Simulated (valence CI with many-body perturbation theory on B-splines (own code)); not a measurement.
## Forbidden lines of Ds XXIX

Level of theory: relativistic CI+MBPT: four valence electrons over a frozen Dirac-Fock core [Xe] 4f14 5d10, radial functions for each j: 8 s, 8 p, 9 d, 9 f, 6 g, 3 h, 2 i, with the one-electron correlation potential Σ1, the two-electron term Σ2, the three-electron term Σ3, Breit, model QED; selected CI, second order for the rest, scaled by the run's own slope (own B-spline code, finite nucleus).

No measured spectrum was set against this ion. As an estimate, large intervals hold to a few tenths of a per cent, small ones and those within an open d or f shell to about a per cent. Core correlation moves these levels by up to 20000 cm⁻¹, and in measured spectra 5 to 20 % of such shifts remained as error; rates that hang on mixing are uncertain with them. The start configuration was taken from a lighter ion of the sequence.

Lines 1 to 50 of 95 in falling wavelength, among levels below 133660 cm⁻¹, chosen from the decays that carry over 1 % of a level's rate. Wavelengths and rates use the calculated energies. Electric multipoles are in the length gauge, E1 and E2 with the static RPA response of the core. S is in atomic units (e²a₀⁴ for E2 and M2, e²a₀⁶ for E3), for M1 in squared Bohr magnetons. Weak lines are less certain than strong ones. Lines between different terms over intervals too small for the method are left out, as are lines whose strength nearly cancels. Where a level lies close to another of its J and parity, the split of strength between their lines is uncertain. The highest levels of a list are the least certain.

Levels are named by their leading jj configuration (3d3/2^4 stands for four electrons in 3d with j = 3/2), which in mixed levels can hold well under half, so a name can repeat and another be missing. Letters in brackets count levels of one name in rising energy.

```csv
λ vac (nm),Upper,Lower,Type,A (s⁻¹),S (a.u.)
3185,(5f5/2^3 5f7/2) J=8,(5f5/2^3 5f7/2) J=7,M1,2.88e-01,5.87e+00
2064,(5f5/2^3 5f7/2) J=7,(5f5/2^3 5f7/2) J=6 [a],M1,2.01e+00,9.83e+00
1047,(5f5/2^3 5f7/2) J=3 [a],(5f5/2^3 5f7/2) J=4 [a],M1,1.66e+01,4.93e+00
839.7,(5f5/2^3 6s) J=5,(5f5/2^3 6s) J=4,M1,4.97e+01,1.20e+01
562.7,(5f5/2^3 5f7/2) J=6 [a],(5f5/2^3 5f7/2) J=5 [a],M1,1.55e+02,1.33e+01
509.7,(5f5/2^4) J=2,(5f5/2^4) J=4,E2,8.20e-03,1.26e-01
448.8,(5f5/2^2 5f7/2 6s) J=7 [a],(5f5/2^2 5f7/2 6s) J=6 [a],M1,3.57e+02,1.79e+01
427.5,(5f5/2^3 5f7/2) J=4 [b],(5f5/2^3 5f7/2) J=3 [b],M1,1.73e+02,4.52e+00
390.7,(5f5/2^3 5f7/2) J=5 [b],(5f5/2^3 5f7/2) J=4 [a],M1,1.40e+02,3.41e+00
380.1,(5f5/2^3 5f7/2) J=4 [b],(5f5/2^3 5f7/2) J=3 [a],M1,4.52e+01,8.28e-01
378.7,(5f5/2^2 5f7/2 6s) J=6 [b],(5f5/2^2 5f7/2 6s) J=5 [a],M1,8.73e+01,2.29e+00
315.7,(5f5/2^2 5f7/2 6s) J=2 [a],(5f5/2^3 6s) J=2 [b],M1,1.67e+02,9.71e-01
278.8,(5f5/2^3 5f7/2) J=4 [b],(5f5/2^3 5f7/2) J=4 [a],M1,3.69e+01,2.67e-01
272.6,(5f5/2^3 5f7/2) J=4 [c],(5f5/2^3 5f7/2) J=3 [b],M1,6.24e+02,4.22e+00
267.2,(5f5/2^3 5f7/2) J=5 [c],(5f5/2^2 6s^2) J=4,M1,1.27e+02,9.90e-01
262.9,(5f5/2^3 5f7/2) J=5 [b],(5f5/2^3 5f7/2) J=5 [a],M1,9.69e+01,7.18e-01
253.7,(5f5/2^2 5f7/2^2) J=5,(5f5/2^3 5f7/2) J=5 [b],M1,7.64e+02,5.09e+00
248.9,(5f5/2^4) J=0,(5f5/2^4) J=2,E2,1.38e+00,1.17e-01
244.4,(5f5/2^2 5f7/2^2) J=6,(5f5/2^3 5f7/2) J=6 [a],M1,5.64e+02,3.97e+00
244.1,(5f5/2^2 5f7/2 6s) J=4 [c],(5f5/2^3 6s) J=3,M1,2.04e+03,9.90e+00
242.6,(5f5/2^3 5f7/2) J=2 [c],(5f5/2^3 5f7/2) J=2 [b],M1,4.42e+02,1.17e+00
238.9,(5f5/2^3 5f7/2) J=1 [a],(5f5/2^4) J=2,M1,1.59e+03,2.41e+00
237.6,(5f5/2^2 5f7/2 6s) J=2 [a],(5f5/2^3 6s) J=2 [a],M1,4.54e+02,1.13e+00
237.3,(5f5/2^3 5f7/2) J=1 [b],(5f5/2^4) J=0,M1,2.05e+03,3.05e+00
233.7,(5f5/2^2 5f7/2 6s) J=1 [a],(5f5/2^3 6s) J=2 [b],M1,2.84e+02,4.03e-01
232.5,(5f5/2^2 5f7/2 6s) J=3 [a],(5f5/2^3 6s) J=2 [a],M1,1.00e+03,3.28e+00
221.0,(5f5/2^2 5f7/2^2) J=7,(5f5/2^3 5f7/2) J=7,M1,1.40e+03,8.41e+00
218.0,(5f5/2^2 5f7/2 6s) J=6 [a],(5f5/2^3 6s) J=5,M1,3.80e+03,1.89e+01
217.8,(5f5/2^3 5f7/2) J=5 [a],(5f5/2^4) J=4,M1,3.81e+03,1.60e+01
212.7,(5f5/2^3 5f7/2) J=3 [c],(5f5/2^3 5f7/2) J=3 [b],M1,2.27e+02,5.66e-01
212.4,(5f5/2^2 5f7/2 6s) J=2 [a],(5f5/2^3 6s) J=1,M1,1.22e+03,2.17e+00
210.6,(5f5/2^2 5f7/2^2) J=8,(5f5/2^3 5f7/2) J=8,M1,2.25e+03,1.33e+01
207.1,(5f5/2^3 5f7/2) J=3 [a],(5f5/2^4) J=2,M1,4.04e+02,9.31e-01
207.0,(5f5/2^3 5f7/2) J=4 [b],(5f5/2^3 5f7/2) J=5 [a],M1,2.57e+01,7.62e-02
206.2,(5f5/2^3 5f7/2) J=2 [c],(5f5/2^3 5f7/2) J=2 [a],M1,2.49e+02,4.05e-01
205.8,(5f5/2^2 5f7/2^2) J=3,(5f5/2^3 5f7/2) J=2 [b],M1,3.79e+02,8.58e-01
205.8,(5f5/2^2 5f7/2 6s) J=5 [a],(5f5/2^3 6s) J=5,M1,1.12e+02,3.98e-01
204.1,(5f5/2^3 5f7/2) J=3 [c],(5f5/2^3 5f7/2) J=2 [a],M1,5.03e+02,1.11e+00
203.5,(5f5/2^3 5f7/2) J=4 [c],(5f5/2^3 5f7/2) J=4 [a],M1,1.97e+02,5.54e-01
203.1,(5f5/2^3 5f7/2) J=2 [a],(5f5/2^4) J=2,M1,1.63e+03,2.54e+00
202.3,(5f5/2^3 5f7/2) J=2 [c],(5f5/2^3 5f7/2) J=3 [a],M1,2.09e+02,3.21e-01
201.5,(5f5/2^3 5f7/2) J=6 [b],(5f5/2^3 5f7/2) J=6 [a],M1,1.24e+02,4.90e-01
200.1,(5f5/2^2 5f7/2^2) J=4,(5f5/2^3 5f7/2) J=3 [b],M1,3.13e+02,8.35e-01
199.6,(5f5/2^2 5f7/2^2) J=7,(5f5/2^3 5f7/2) J=6 [a],M1,2.59e+03,1.15e+01
197.6,(5f5/2^2 5f7/2^2) J=8,(5f5/2^3 5f7/2) J=7,M1,1.11e+03,5.39e+00
195.3,(5f5/2^3 5f7/2) J=3 [b],(5f5/2^4) J=2,M1,3.51e+03,6.78e+00
190.8,(5f5/2^2 5f7/2^2) J=1,(5f5/2^3 5f7/2) J=2 [b],M1,2.07e+03,1.60e+00
189.0,(5f5/2^2 5f7/2^2) J=4,(5f5/2^3 5f7/2) J=3 [a],M1,1.68e+03,3.78e+00
188.7,(5f5/2^2 5f7/2^2) J=2 [a],(5f5/2^3 5f7/2) J=3 [b],M1,9.54e+02,1.19e+00
187.0,(5f5/2^2 5f7/2 6s) J=3 [c],(5f5/2^3 6s) J=2 [b],M1,1.41e+03,2.40e+00
```

Time and hardware: the calculation behind this took 8.1 min of wall time on one thread of Intel Xeon at 2.3 GHz. The host was shared with other jobs, which can slow a run.
